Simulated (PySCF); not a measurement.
These are PBE-D3(BJ)/def2-TZVP // PBE-D3(BJ)/def2-SVP in PySCF values and carry that method's errors. Gas-phase values, no solvent. 

Reference species: [Y(CH3)(Br)2] (neutral, multiplicity 1).

The mean distance from the central atom to its bonded neighbours comes out as 2.509 Å and the coordination number is 3. The charge on the central atom (Mulliken) is 1.21 e.

Changed species: [Y(CH3)3] (0 of 3 CH3 replaced by Br; the reference has 2 of 3 CH3 replaced by Br).

### Question
Predict the effect on the mean distance from the central atom to its bonded neighbours, coordination number and charge on the central atom (Mulliken).

### Answer
the mean distance from the central atom to its bonded neighbours falls by 0.175 Å, to 2.334 Å; the coordination number hardly moves; the charge on the central atom (Mulliken) rises by 0.08 e, to 1.29 e.
